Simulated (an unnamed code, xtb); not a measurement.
One start, two levels: C2H9FSi2 (intended: SMILES C[C@H](F)[SiH2][SiH3]), positions of C2 and Si4 exchanged.

```xyz
14

C     -1.1881     1.0638    -0.8990
C      1.1570    -0.2700    -0.1114
F      0.8488     2.2828    -0.8168
Si     0.1287     1.2967    -0.1682
Si     0.1363    -1.8189     1.1346
H     -1.7964     0.3007    -0.3690
H     -1.7667     2.0109    -0.9326
H     -0.9998     0.7257    -1.9404
H     -0.0770     1.6266     0.8719
H      1.3527    -0.7827    -1.4754
H      2.4656     0.0342     0.4860
H     -0.0804    -1.2877     2.4883
H      0.9780    -3.0224     1.2048
H     -1.1587    -2.1597     0.5274
```
Charge 0, spin multiplicity 1.

With GFN2-xTB in xtb the first stationary point (minimum) lies 266.4 kcal/mol below the start; it rearranges (lost C1–C2, C2–F3, C2–H9, Si4–Si5 …; formed C1–Si4, C2–Si5, C2–H10, C2–H11 …), SMILES C[Si@H](F)C[SiH3]; point group C1.

Question: What does PBE-D3(BJ)/def2-TZVP, restricted in the unnamed code give from the same start?

Answer: The same connectivity: the first stationary point (minimum) lies 202.2 kcal/mol below the start; it rearranges (lost C1–C2, C2–F3, C2–H9, Si4–Si5 …; formed C1–Si4, C2–Si5, C2–H10, C2–H11 …), SMILES C[Si@H](F)C[SiH3]; point group C1.
Bonds (Å): C1–Si4 1.866, C1–H6 1.101, C1–H7 1.099, C1–H8 1.100, C2–Si4 1.869, C2–Si5 1.884, C2–H10 1.103, C2–H11 1.102, F3–Si4 1.628, Si4–H9 1.496, Si5–H12 1.497, Si5–H13 1.496, Si5–H14 1.497; angles (°): Si4–C1–H6 110.5, Si4–C1–H7 110.8, Si4–C1–H8 111.2, H6–C1–H7 108.0, H6–C1–H8 107.9, H7–C1–H8 108.3, Si4–C2–Si5 114.5, Si4–C2–H10 109.2, Si4–C2–H11 108.6, Si5–C2–H10 108.6, Si5–C2–H11 108.5, H10–C2–H11 107.2, C1–Si4–C2 112.6, C1–Si4–F3 108.3 (the first ones only). PBE-D3(BJ): The intended structure (SMILES C[C@H](F)[SiH2][SiH3]) lies 62.6 kcal/mol higher at this level. Bonds are judged by distance (1.2 times the sum of covalent radii, 1.32 for bridging hydrogen, 1.5 where pieces are held stiffly; atoms across a flat four-ring of two O, N, S or halogen bridges, and doubly bridged s-block atoms, are not joined).
